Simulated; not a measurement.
Values are calculated unless marked as measured or tabulated.
Isoelectronic series with 57 electrons, each ion in its NIST ground configuration. Level of theory: scalar-relativistic Kohn-Sham, BLYP, spin-polarised, spherical densities, finite nucleus; open shells are filled with parallel spins first (spin-orbit coupling, left out, can overturn this in heavy ions); Fermi nuclear charge, rms radius of each element as measured or else 0.836 A^(1/3) + 0.57 fm (a radial shooting solver on a logarithmic mesh with Libxc functionals). Total energies (hartree) and orbital eigenvalues (eV) (* marks an orbital that is empty in some or all of the ions):

ion            configuration  E (hartree)   5d down*     5d up*   5p down*     5p up*   5s down*
La              [Xe] 5d1 6s2   -8493.6474    -2.6774    -3.0667   -21.9276   -22.2844   -38.5242
Pr2+                [Xe] 4f3   -9237.0672   -13.1938   -13.6736   -33.3030   -34.3648   -50.7698
Pm4+                [Xe] 4f3  -10017.8531   -36.1874   -36.6987   -62.9780   -63.9863   -84.1223
Eu6+   [Kr] 4d10 4f5 5s2 5p4  -10835.4131   -61.4063   -64.2210   -92.8657   -96.7170  -116.9908
Tb8+   [Kr] 4d10 4f7 5s2 5p2  -11691.7298   -90.9658   -94.8552  -127.2439  -132.4190  -154.5637
Ho10+      [Kr] 4d10 4f9 5s2  -12586.8851  -126.1184  -127.8758  -167.7703  -170.1928  -198.7506
Tm12+      [Kr] 4d10 4f9 5s2  -13522.1956  -168.1806  -170.0228  -216.5191  -218.9705  -252.4409
Lu14+     [Kr] 4d10 4f10 5s1  -14496.5197  -212.1636  -215.1233  -266.6566  -270.4641  -307.4282
Ta16+         [Kr] 4d10 4f11  -15511.8766  -262.0182  -263.4842  -322.9451  -324.7815  -368.9700
Re18+         [Kr] 4d10 4f11  -16569.0746  -318.0209  -319.5587  -386.0970  -387.9877  -438.2737
Ir20+         [Kr] 4d10 4f11  -17668.0650  -378.7995  -380.4108  -454.2495  -456.1984  -513.0952
Au22+         [Kr] 4d10 4f11  -18809.6617  -444.3025  -445.9886  -527.3712  -529.3815  -593.4562
Tl24+         [Kr] 4d10 4f11  -19994.7308  -514.4931  -516.2553  -605.4472  -607.5221  -679.4023
Bi26+         [Kr] 4d10 4f11  -21224.2104  -589.3454  -591.1850  -688.4753  -690.6172  -770.9987
At28+         [Kr] 4d10 4f11  -22499.1914  -668.8416  -670.7596  -776.4618  -778.6732  -868.3294
Fr30+         [Kr] 4d10 4f11  -23820.3696  -752.9706  -754.9679  -869.4212  -871.7044  -971.4765
Ac32+         [Kr] 4d10 4f11  -25189.7660  -841.7251  -843.8026  -967.3722  -969.7290  -1080.582
Pa34+         [Kr] 4d10 4f11  -26608.0735  -935.1029  -937.2613  -1070.340  -1072.772  -1195.749
Np36+         [Kr] 4d10 4f11  -28076.7907  -1033.104  -1035.345  -1178.353  -1180.863  -1317.122
Am38+         [Kr] 4d10 4f11  -29596.8184  -1135.733  -1138.056  -1291.445  -1294.034  -1444.828

Timing: 20 timed runs behind this took 0.21 to 0.27 s of wall time each (median 0.23 s), on one thread (processor not recorded).
